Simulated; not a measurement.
Values are calculated unless marked as measured or tabulated.
Species: La29+. Configuration: [Ar] 3d9.75 4s0.25 (fractional occupations, a model configuration). Level of theory: Dirac Kohn-Sham, XLYP, spin-unpolarised, spherical densities, finite nucleus; open shells fill j = l - 1/2 first; Fermi nuclear charge, rms radius 4.855 fm (a radial shooting solver on a logarithmic mesh with Libxc functionals).

Unscreened Slater integrals over Kohn-Sham orbitals (hartree). Large and small components are both included. Empty in this configuration: 4p1/2.

| integral | value |
|---|---|
| F0(4s1/2,4s1/2) | 1.5702 |
| F0(4s1/2,3d5/2) | 1.9726 |
| G2(4s1/2,3d5/2) | 0.18687 |
| F0(4s1/2,3d3/2) | 1.9774 |
| G2(4s1/2,3d3/2) | 0.18542 |
| F0(4s1/2,3p3/2) | 1.9388 |
| G1(4s1/2,3p3/2) | 0.19532 |
| F0(4s1/2,4p1/2) | 1.5687 |
| G1(4s1/2,4p1/2) | 1.0577 |
| F0(3d5/2,3d5/2) | 3.5907 |
| F2(3d5/2,3d5/2) | 1.8250 |
| F4(3d5/2,3d5/2) | 1.1729 |
| F0(3d5/2,3d3/2) | 3.6154 |
| F2(3d5/2,3d3/2) | 1.8334 |
| G2(3d5/2,3d3/2) | 1.8163 |
| G4(3d5/2,3d3/2) | 1.1670 |
| F0(3d5/2,3p3/2) | 3.3578 |
| F2(3d5/2,3p3/2) | 1.6176 |
| G1(3d5/2,3p3/2) | 1.7774 |
| G3(3d5/2,3p3/2) | 1.1688 |
| F0(3d5/2,4p1/2) | 1.9796 |
| G3(3d5/2,4p1/2) | 0.19103 |
| F0(3d3/2,3d3/2) | 3.6409 |
| F2(3d3/2,3d3/2) | 1.8426 |
| F0(3d3/2,3p3/2) | 3.3772 |
| F2(3d3/2,3p3/2) | 1.6160 |
| G1(3d3/2,3p3/2) | 1.7615 |
| G3(3d3/2,3p3/2) | 1.1585 |
| F0(3d3/2,4p1/2) | 1.9847 |
| G1(3d3/2,4p1/2) | 0.18958 |
| F0(3p3/2,3p3/2) | 3.2182 |
| F2(3p3/2,3p3/2) | 1.6183 |
| F0(3p3/2,4p1/2) | 1.9446 |
| G2(3p3/2,4p1/2) | 0.19693 |
| F0(4p1/2,4p1/2) | 1.5680 |

The calculation behind this took 0.09 s of wall time on one thread (processor not recorded).
